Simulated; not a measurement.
Series: sandwiches with metal-metal bonds or inorganic rings. Gas-phase values, no solvent. Each species was relaxed from one start; no search for lower structures was made at this level. Cd2Cp2 relaxed to a structure with slipped rings, each Cd off its ring's axis. Multiplicities of some members were assumed. In the def2 sets, heavy atoms carry core potentials.

Calculation: B3LYP-D3(BJ)/def2-SVPD // PBE-D3(BJ)/def2-SVP. B3LYP has the VWN-RPA correlation part, as in Gaussian. A negative electron affinity means the anion is unbound at this level; such values, like positive LUMO energies, are set largely by how diffuse the basis is and hold for def2-SVPD only.

| species | vertical electron affinity (Delta-SCF) (eV) | LUMO (eV) | HOMO–LUMO gap (eV) | vertical ionisation energy (Delta-SCF) (eV) |
|---|---|---|---|---|
| Zn2Cp2 | [?] | -0.28 | 6.12 | 7.96 |
| diberyllocene Be2Cp2 | -1.03 | [?] | 5.56 | [?] |
| Mg2Cp2 | -0.33 | -0.81 | 4.90 | 7.64 |
| Cd2Cp2 | [?] | [?] | 4.50 | 7.58 |
| Fe(P5)2 | – | -3.14 | 3.05 | 7.72 |
| Y2B8 inverse sandwich | – | – | – | – |
| dilithium stannole Li2[C4H4Sn] | 0.06 | -0.90 | 3.77 | [?] |
| dilithium silole Li2[C4H4Si] | 0.08 | -0.89 | 4.26 | 7.13 |
| decamethylcobaltocene | – | – | – | – |

Task: Some entries are withheld; supply them.

Result: 
- Zn2Cp2, vertical electron affinity (Delta-SCF) (eV): -1.04
- diberyllocene Be2Cp2, LUMO (eV): 0.35
- diberyllocene Be2Cp2, vertical ionisation energy (Delta-SCF) (eV): 7.21
- Cd2Cp2, vertical electron affinity (Delta-SCF) (eV): 0.12
- Cd2Cp2, LUMO (eV): -1.61
- dilithium stannole Li2[C4H4Sn], vertical ionisation energy (Delta-SCF) (eV): 6.56
